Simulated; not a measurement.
`C[SiH](S)O[SiH3]` + `OC[SiH2]Cl` → `[SiH3]OC[SiH2]Cl` + `C[SiH](O)S`  (ligand exchange at the Si–O bond)

Gas-phase electronic energies from the program, PBE0-D4/def2-TZVP geometries. CCSD(T)/CBS is the MP2 limit (def2-TZVPP, def2-QZVPP) plus CCSD(T) − MP2 in def2-TZVPP, frozen cores. Functionals use def2-TZVPP. B3LYP here is the variant with VWN-RPA as its local correlation; programs differ in this. Each species was taken in one conformer, which may not be the lowest.

```
             level  ΔE (kJ/mol)  difference from CCSD(T)/CBS
            PBE-D4         16.5                          0.2
          B3LYP-D4         17.3                          1.0
           ωB97X-V         15.8                         -0.5
            B2PLYP         13.1                         -3.2
             B3LYP         12.4                         -3.9
     HF/def2-TZVPP         14.1                         -2.2
   CCSD/def2-TZVPP         14.9                         -1.4
    MP2/def2-QZVPP         15.2                         -1.1
SCS-MP2/def2-QZVPP         15.0                         -1.3
     MP2/CBS(def2)         15.6                         -0.7
       CCSD(T)/CBS         16.3                            0
```

Largest T1 diagnostic among the species: 0.011.

The D4 term adds +5.0 kJ/mol with B3LYP and +2.8 kJ/mol with PBE0; it sums over pairs of atoms, weighted by their polarisabilities, and B3LYP, whose exchange is more repulsive, gets the larger term.

CCSD(T)/CBS has its own doubt, a few kJ/mol and more with outer-core shells, so smaller differences from it don't rank the levels.

Wall times of runs on species here (9 to 13 atoms): PBE-D4/def2-TZVPP single point (4 runs), 3.2 to 4.2 s each; B3LYP-D4/def2-TZVPP single point (4 runs), 6 to 10 s each; PBE0-D4/def2-TZVP relaxation (4 runs), 32 s to 6.5 min each; CCSD(T)/def2-TZVPP single point (4 runs), 1.8 to 6.6 min each. They ran on 2 to 4 threads of Arm Neoverse V1 or Arm Neoverse V2. The hosts were shared with other jobs. The program was a development build.
